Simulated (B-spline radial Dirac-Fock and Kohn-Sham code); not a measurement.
Scattering functions of Am⁵³⁺

System: americium as Am⁵³⁺, configuration 1s2 2s2 2p6 3s2 3p6 3d10 4s2 4p6 4d6.

The computed values come from an atomic code on a B-spline grid: configuration-average Dirac-Fock orbitals. f₀ is the Fourier transform of the spherical electron density, S the Waller-Hartree incoherent function, and s = sin θ/λ.

| s (Å⁻¹) | f₀ | S |
| --- | --- | --- |
| 0 | 42.000 | 0.000 |
| 0.04 | 41.979 | 0.018 |
| 0.05 | 41.967 | 0.029 |
| 0.06 | 41.952 | 0.041 |
| 0.08 | 41.915 | 0.073 |
| 0.1 | 41.868 | 0.114 |
| 0.12 | 41.810 | 0.164 |
| 0.16 | 41.663 | 0.290 |
| 0.2 | 41.475 | 0.450 |
| 0.26 | 41.119 | 0.752 |
| 0.33 | 40.596 | 1.192 |
| 0.43 | 39.662 | 1.964 |
| 0.54 | 38.412 | 2.972 |
| 0.7 | 36.260 | 4.644 |
| 0.89 | 33.374 | 6.782 |
| 1.14 | 29.409 | 9.586 |
| 1.45 | 24.832 | 12.803 |
| 1.86 | 20.058 | 16.532 |
| 2.38 | 16.107 | 20.452 |
| 3.04 | 12.931 | 24.200 |
| 3.88 | 9.779 | 27.646 |
| 4.96 | 6.853 | 30.951 |
| 6.35 | 5.089 | 33.985 |

f₀ starts at the number of electrons, 42, and has fallen to half at s ≈ 1.78 Å⁻¹. The sum of ⟨r²⟩ over the electrons is 1.799 bohr².
